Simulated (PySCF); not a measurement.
How the electrostatic solvation energy scales with the dielectric constant

System: C₃H₉FMgSi (SMILES C[Si](C)(C)[Mg][F]), singlet, geometry from GFN2-xTB (such geometries of metal compounds can be far from the true shape). Level: M062X/6-31G in PySCF. Sums are taken with unrounded values, so a last digit can differ.

IEF-PCM at a fixed geometry gives E(solvent) - E(gas) = -12.31 kcal/mol in acetonitrile (ε = 35.688). Other solvents: methanol (ε = 32.613), dichloromethane (ε = 8.93), toluene (ε = 2.3741).

### Question
Estimate the other solvents by scaling with f(ε) = (ε - 1)/(2ε + 1) (Onsager, for a dipole).

### Answer
f = 0.4793 for acetonitrile; each estimate is -12.31 × f(ε)/0.4793.
| solvent | f(ε) | estimate (kcal/mol) | IEF-PCM run (kcal/mol) |
|---|---|---|---|
| methanol | 0.4774 | -12.26 | -12.26 |
| dichloromethane | 0.4205 | -10.80 | -10.74 |
| toluene | 0.2390 | -6.14 | -6.03 |
The scaling leaves out higher multipoles, the cavity's shape and the solute's polarisation. Cavity and dispersion terms are in neither column.
